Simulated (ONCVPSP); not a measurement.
# Before and after: ONCV potential for Pu

```json
{
 "Element": "Pu",
 "Generator": "ONCVPSP 4.0.1",
 "Type": "optimised norm-conserving Vanderbilt (ONCV)",
 "Functional": "PBE",
 "Relativity": "scalar-relativistic",
 "Frozen core": "[Xe] 4f14 5d10",
 "Valence charge": "16",
 "Reference configuration": "5f6 6s2 6p6 7s1.5 (charge +0.5)",
 "Partial waves": "6s+7s: rc 2.40 bohr, ncon 4, nbas 8, qcut 6 1/bohr, 2 projectors; 6p: rc 1.90 bohr, ncon 4, nbas 7, qcut 4.1 1/bohr, 2 projectors, debl 1 Ha; d scattering state at 0.42 Ha: rc 2.55 bohr, ncon 3, nbas 6, qcut 4.5 1/bohr, 2 projectors, debl 1 Ha; 5f: rc 1.30 bohr, ncon 4, nbas 8, qcut 9.4 1/bohr, 1 projector",
 "Local potential": "polynomial inside 0.95 bohr (lpopt 5, dvloc0 0 Ha)",
 "Core correction": "polynomial model core, fcfact 0.45"
}
```

In the d channel the program set the typed energies aside and used 0.050, 1.050 Ha.

Change: s: qcut 5.1; p: qcut 3.5; d: qcut 3.8; f: qcut 8.

Cutoffs: the cutoffs (Ha) at which the residual kinetic energy of the hardest occupied pseudo-wave falls to 1 and 0.1 mHa per electron; they do not see the model core or the augmentation charge, which bear on the density cutoff. Errors are all-electron minus pseudo energies relative to the spin-unpolarised reference configuration.

**Question.** Predict the effect on cutoff, ghosts and configuration errors.

**Answer.** The potential gets harder (69 Ha and 155 Ha → 151 Ha and 174 Ha); both files keep a bound ghost (d, p, s); the errors of the 4 common tests hardly move.

```tsv
quantity	base	changed
cutoff, loose	69 Ha	151 Ha
cutoff, tight	155 Ha	174 Ha
loose cutoff by channel	s 11 Ha, p 33 Ha, f 69 Ha	s 8.9 Ha, p 35 Ha, f 151 Ha
bound ghosts	s, p, d	s, p, d
GHOST(+) flags under 300 eV	s at 108.7 eV	none
error for 5f6 6s2 6p6 7s2, meV [ΔE -2.53 eV]	+1.2	+1.3
error for 5f6 6s2 6p6 7s1, meV [ΔE 3.80 eV]	-3.1	-3.1
error for 5f6 6s2 6p6 7s0, meV [ΔE 15.52 eV]	-11	-11
error for 5f6 6s2 6p6 7s1 7p1, meV [ΔE 0.47 eV]	-0.7	-0.8
s: phases at 2.44 bohr within 0.05 rad from the reference energy up to (Ha; the scan ends near 5)	3.3	2.8
p: phases at 1.93 bohr within 0.05 rad from the reference energy up to (Ha; the scan ends near 5)	3.5	3.6
d: phases at 2.59 bohr within 0.05 rad from the reference energy up to (Ha; the scan ends near 5)	n/a	to the end of the scan
f: phases at 1.32 bohr within 0.05 rad from the reference energy up to (Ha; the scan ends near 5)	to the end of the scan	4.6
rms error of d²Exc/dni dnj with the model core, mHa	1.12	1.41
```

 A true bound ghost makes a file unfit for plane-wave use even where its test errors are small: the radial tests pick states by their node count and pass the ghost by.

The phases are scanned on a grid, which can step over a narrow ghost, so a range of agreement may be shorter than given.

Timing: two timed runs behind this took 4.6 s of wall time each, on one thread (processor not recorded).
